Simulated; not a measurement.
Computed with an electronic-structure code on PBE0-D4/def2-TZVP structures; ΔE is electronic, products minus reactants. CBS: MP2 limit from def2 TZ/QZ plus the TZ coupled-cluster correction, frozen cores. DFT in def2-TZVPP. B3LYP here is the variant with VWN-RPA as its local correlation; programs differ in this. Scalar relativity is left out up to krypton. Each species was taken in one conformer, which may not be the lowest.

Reaction (formal exchange of groups at a Zn–C bond): `C/C(F)=[CH]\[ZnH]` + `NC[SiH3]` → `N[CH]([SiH3])[ZnH]` + `C=C(C)F`

Task: Is it downhill or uphill in electronic energy at CCSD(T)/CBS, and by how much? (Best estimate.)

Result: Computed: Uphill: ΔE = +26.8 kJ/mol.

Task: What do these levels give: PBE-D4, PBE0-D4, B3LYP-D4, ωB97X-V, B2PLYP, PBE0, B3LYP, SCS-MP2/def2-TZVPP, CCSD(T)/def2-TZVPP, HF/def2-QZVPP, SCS-MP2/def2-QZVPP, MP2/CBS(def2)? (Best estimate.)

Result: Computed: PBE-D4 21.2, PBE0-D4 25.6, B3LYP-D4 24.8, ωB97X-V 30.4, B2PLYP 28.9, PBE0 26.7, B3LYP 27.0, SCS-MP2/def2-TZVPP 31.4, CCSD(T)/def2-TZVPP 29.3, HF/def2-QZVPP 37.3, SCS-MP2/def2-QZVPP 30.0, MP2/CBS(def2) 28.3 kJ/mol.

Largest T1 diagnostic among the species: 0.014.

In def2-TZVPP, CCSD(T) changes the Hartree–Fock value by −8.2 kJ/mol (the triples alone add −1.2 kJ/mol) and MP2 changes it by −6.7 kJ/mol. From PBE to PBE0 (25 % exact exchange), in def2-TZVPP and without D4, ΔE moves by +4.2 kJ/mol.

Wall times of runs on species here (9 to 11 atoms): PBE-D4/def2-TZVPP single point (4 runs), 1.3 to 3.1 s each; B3LYP-D4/def2-TZVPP single point (4 runs), 1.9 to 6.5 s each; PBE0-D4/def2-TZVP relaxation (4 runs), 11 to 33 s each; PBE0-D4/def2-TZVP vibrational analysis (2 runs), 53 to 81 s each. They ran on 2 to 4 threads of Arm Neoverse V1 or Arm Neoverse V2. The hosts were shared with other jobs. The program was a development build.
